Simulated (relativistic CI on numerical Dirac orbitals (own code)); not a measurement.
Method of calculation: Dirac-Coulomb-Breit CI, KLI orbitals optimised for each configuration, model QED (radiative potential, 1s self-energy scaled to tabulated hydrogen-like ionisation energies), unscaled Slater integrals (own radial code, finite nucleus).

Configuration list (outside the closed core 1s2): 2s²2p⁶, 2s²2p⁵3s, 2s²2p⁵3p, 2s²2p⁵3d, 2s2p⁶3s, 2s²2p⁵4s, 2s2p⁶3p, 2s²2p⁵4p, 2s²2p⁴3s², 2s²2p⁵4d, 2s²2p⁵4f, 2s2p⁶3d, 2s²2p⁴3s3p, 2s²2p⁵5s, 2s²2p⁴3s3d, 2s²2p⁵5p, 2s²2p⁴3p², 2s²2p⁵5d, 2s²2p⁵5f, 2s²2p⁵5g, 2s²2p⁴3p3d, 2s²2p⁴3d², 2s2p⁵3s², 2s2p⁶4s, 2s2p⁶4p, 2s2p⁵3s3p, 2s2p⁶4d, 2s2p⁶4f, 2s2p⁵3s3d, 2s2p⁵3p², 2s2p⁵3p3d, 2s2p⁶5s, 2s2p⁶5p, 2s2p⁶5d, 2s2p⁶5f, 2s2p⁶5g. Levels of other configurations are missing.

At this charge energies of transitions that change n are usually good to better than 1 %, and those within a shell (Δn = 0) to a few per cent.

Outline of the computed level scheme of Mt C. Lowest level of each configuration: 2s²2p⁶ ¹S0 at 0.0 eV; 2s²2p⁵3s ³P°2 at 17453.5 eV; 2s²2p⁵3p ³D2 at 17730.6 eV; 2s²2p⁵3d ³P°0 at 20667.6 eV; 2s²2p⁵4s ³P°2 at 26404.3 eV; 2s²2p⁵4p ³D2 at 26515.0 eV; 2s²2p⁵4d ³P°0 at 27706.5 eV; 2s2p⁶3s ³S1 at 27799.0 eV; 2s²2p⁵4f ³G4 at 27975.9 eV.

Some strong electric-dipole decays among the lowest 44 levels: 2s²2p⁵3d ¹P°1 → 2s²2p⁶ ¹S0 (1.4e+16 s⁻¹); 2s²2p⁵4d ¹P°1 → 2s²2p⁶ ¹S0 (4.6e+15 s⁻¹); 2s2p⁶3s ¹S0 → 2s²2p⁵3s ¹P°1 (1.4e+15 s⁻¹); 2s²2p⁵4f ³G5 → 2s²2p⁵3d ³F°4 (1.4e+15 s⁻¹); 2s²2p⁵4f ³G4 → 2s²2p⁵3d ³F°3 (1.4e+15 s⁻¹); 2s²2p⁵3s ¹P°1 → 2s²2p⁶ ¹S0 (1.2e+15 s⁻¹); 2s²2p⁵4f ³F3 → 2s²2p⁵3d ³D°2 (1.1e+15 s⁻¹); 2s²2p⁵3d ³P°1 → 2s²2p⁶ ¹S0 (1.1e+15 s⁻¹).

LS names give the leading component of a level, which can be under half, so a name can repeat, a term be missing and a line seem to break the LS rules.

Run time: the run behind this took 4.2 s of wall time on one thread (processor not recorded).
